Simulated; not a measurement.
Reaction (ligand exchange at a Zn–N bond): `[CH3][Zn][N]([SiH3])[SiH3]` + NH₃ → `[CH3][Zn][NH2]` + `[SiH3]N[SiH3]`

Computed with an electronic-structure code on PBE0-D4/def2-TZVP structures; ΔE is electronic, products minus reactants. CCSD(T)/CBS adds triple-zeta CCSD(T) − MP2 to the extrapolated MP2 energy (def2 sets, frozen cores). This one scheme is used for every species. DFT in def2-TZVPP. Scalar relativity is left out up to krypton. Each species was taken in one conformer, which may not be the lowest.

```tsv
level	ΔE (kcal/mol)
PBE	6.2
HF/CBS(def2)	7.3
```

Question: What does CCSD(T)/CBS give? (Estimate.)

Answer: Computed: +8.6 kcal/mol. The listed levels differ from it by -2.4, -1.3 kcal/mol.

Largest T1 diagnostic among the species: 0.014.

From BLYP to BHLYP (50 % exact exchange), in def2-TZVPP and without D4, ΔE moves by +1.5 kcal/mol. At CCSD(T), def2-SVP lies +4.5 kcal/mol from the extrapolated value and def2-TZVPP +0.4 kcal/mol.

CCSD(T)/CBS has its own doubt, a few kJ/mol, so smaller differences from it don't rank the levels.

Wall-clock times of runs on species here: PBE0-D4/def2-TZVP vibrational analysis (4 runs), 7.5 s to 2.8 min each. They ran on 2 to 4 threads of AMD EPYC 7R13 or Arm Neoverse V2 (where recorded), plus one NVIDIA H100 GPU for one of the runs. Some shared hosts and GPUs; development build.
